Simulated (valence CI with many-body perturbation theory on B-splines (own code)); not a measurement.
# Pa⁸⁵⁺: calculated level list

Level of theory: relativistic CI+MBPT: four valence electrons over a frozen Dirac-Fock core [He], a basis of 11 s, 11 p, 9 d, 7 f, 5 g, 2 h, 1 i functions for each j, with the one-electron correlation potential Σ1, the two-electron term Σ2, the three-electron term Σ3, Breit, model QED; selected CI, second order for the rest (own B-spline code, finite nucleus).

No measured spectrum was set against this ion. As an estimate, large intervals hold to a few tenths of a per cent, small ones and those within an open d or f shell to about a per cent. Among the levels kept, up to 310 cm⁻¹ of a level comes from second order outside the variational space, and about a tenth of that is noise between levels of different J, which matters for small intervals.

Levels 46 to 90 of 98, with energies above the lowest level, (2s^2 2p1/2^2) J=0. "Leading %" is the weight of the configuration and term that name the level; weights of strongly mixed levels are sums over their largest components and can fall short. In the jj column 3d3/2^4 stands for four electrons in 3d with j = 3/2. Lifetimes count E1, E2, E3, M1 and M2 decay at the calculated energies, and are blank where another channel may lead or the interval is too uncertain; long ones can be off by a factor of two.

```
No.  Configuration  Term  J  E (eV)  Leading %  Lifetime      g                    Leading jj
 46      2s 2p2 3s    3P  1   21427         63   1.09 fs  1.517      2s 2p1/2 2p3/2 3s (99 %)
 47      2s 2p2 3s    3D  3   21429         65   2.04 fs  1.390     2s 2p1/2 2p3/2 3s (100 %)
 48      2s 2p2 3s    3P  2   21467         37   1.12 fs  1.177     2s 2p1/2 2p3/2 3s (100 %)
 49      2s 2p2 3p   5P°  1   21518         39   2.04 fs  1.831  2s 2p1/2 2p3/2 3p1/2 (100 %)
 50      2s 2p2 3p   5D°  2   21529         45   1.12 fs  1.298  2s 2p1/2 2p3/2 3p1/2 (100 %)
 51      2s 2p2 3s    3D  1   21544         49    963 as  0.793     2s 2p1/2 2p3/2 3s (100 %)
 52      2s 2p2 3s    3P  0   21544        100    939 as            2s 2p1/2 2p3/2 3s (100 %)
 53      2s 2p2 3s    3P  1   21556         75   2.06 fs  1.512     2s 2p1/2 2p3/2 3s (100 %)
 54      2s 2p2 3s    1D  2   21557         40   1.81 fs  1.175     2s 2p1/2 2p3/2 3s (100 %)
 55      2s 2p2 3p   3D°  3   21560         32    781 as  1.169  2s 2p1/2 2p3/2 3p1/2 (100 %)
 56      2s 2p2 3p   3P°  2   21622         44   1.09 fs  1.421  2s 2p1/2 2p3/2 3p1/2 (100 %)
 57      2s 2p2 3p   3P°  0   21663         50    720 as         2s 2p1/2 2p3/2 3p1/2 (100 %)
 58      2s 2p2 3p   3D°  1   21663         58    785 as  0.877  2s 2p1/2 2p3/2 3p1/2 (100 %)
 59      2s 2p2 3p   3F°  2   21664         44   1.21 fs  0.892  2s 2p1/2 2p3/2 3p1/2 (100 %)
 60      2s 2p2 3p   1P°  1   21738         29   1.03 fs  1.112   2s 2p1/2 2p3/2 3p1/2 (99 %)
 61         2p3 3s   3P°  2   21967         49   2.34 fs  1.455       2p1/2^2 2p3/2 3s (99 %)
 62         2p3 3s   1P°  1   21980         32   1.13 fs  1.111       2p1/2^2 2p3/2 3s (98 %)
 63         2p3 3p    3D  2   22089         26    475 as  1.123    2p1/2^2 2p3/2 3p1/2 (99 %)
 64         2p3 3p    3P  1   22089         33    474 as  1.443    2p1/2^2 2p3/2 3p1/2 (99 %)
 65      2s2 2p 3p    3D  3   22350         99   29.1 fs  1.293       2s^2 2p3/2 3p3/2 (99 %)
 66      2s2 2p 3p    1P  1   22351         55   27.8 fs  1.299       2s^2 2p3/2 3p3/2 (99 %)
 67      2s2 2p 3p    3P  2   22391         65   28.1 fs  1.290       2s^2 2p3/2 3p3/2 (99 %)
 68      2s2 2p 3p    1S  0   22428         66   22.6 fs              2s^2 2p3/2 3p3/2 (99 %)
 69      2s2 2p 3d   3D°  2   22466         51    240 as  1.016       2s^2 2p3/2 3d3/2 (99 %)
 70      2s2 2p 3d   3F°  3   22476         53    261 as  1.036       2s^2 2p3/2 3d3/2 (98 %)
 71      2s2 2p 3d   3P°  1   22482         54    208 as  1.038       2s^2 2p3/2 3d3/2 (99 %)
 72      2s2 2p 3d   3P°  0   22491         99    264 as              2s^2 2p3/2 3d3/2 (99 %)
 73      2s 2p2 3p   5D°  3   22642         50   12.2 fs  1.465  2s 2p1/2 2p3/2 3p3/2 (100 %)
 74      2s 2p2 3p   3P°  1   22656         28   1.43 fs  1.548  2s 2p1/2 2p3/2 3p3/2 (100 %)
 75      2s 2p2 3p   3D°  2   22676         46   1.53 fs  1.372   2s 2p1/2 2p3/2 3p3/2 (99 %)
 76      2s 2p2 3p   3F°  4   22679         60   50.2 fs  1.282   2s 2p1/2 2p3/2 3p3/2 (93 %)
 77      2s 2p2 3p   3P°  0   22697         78    937 as         2s 2p1/2 2p3/2 3p3/2 (100 %)
 78      2s 2p2 3p   3P°  2   22704         49   1.54 fs  1.374   2s 2p1/2 2p3/2 3p3/2 (99 %)
 79      2s 2p2 3p   3D°  3   22719         55   1.28 fs  1.253   2s 2p1/2 2p3/2 3p3/2 (97 %)
 80      2s 2p2 3p   1P°  1   22724         42    861 as  1.073   2s 2p1/2 2p3/2 3p3/2 (99 %)
 81      2s2 2p 3d   3F°  4   22727         92    238 fs  1.220       2s^2 2p3/2 3d5/2 (92 %)
 82      2s2 2p 3d   1D°  2   22740         43    381 as  1.192       2s^2 2p3/2 3d5/2 (96 %)
 83      2s 2p2 3d    5F  2   22749         43    765 as  1.127  2s 2p1/2 2p3/2 3d3/2 (100 %)
 84      2s 2p2 3d    5D  1   22755         46    931 as  1.130  2s 2p1/2 2p3/2 3d3/2 (100 %)
 85      2s2 2p 3d   3D°  3   22759         62    180 as  1.188       2s^2 2p3/2 3d5/2 (91 %)
 86      2s 2p2 3d    5D  0   22760         81   3.11 fs         2s 2p1/2 2p3/2 3d3/2 (100 %)
 87      2s 2p2 3d    5F  3   22760         45    847 as  1.123  2s 2p1/2 2p3/2 3d3/2 (100 %)
 88      2s2 2p 3d   1P°  1   22776         58    259 as  1.099       2s^2 2p3/2 3d5/2 (94 %)
 89      2s 2p2 3d    3G  4   22795         34   6.18 fs  1.097   2s 2p1/2 2p3/2 3d3/2 (99 %)
 90      2s 2p2 3p   3D°  2   22797         37   1.34 fs  1.335  2s 2p1/2 2p3/2 3p3/2 (100 %)
```

The run behind this needed 3.1 min (wall time) on one thread of Arm Neoverse V2. The host was shared with other jobs.
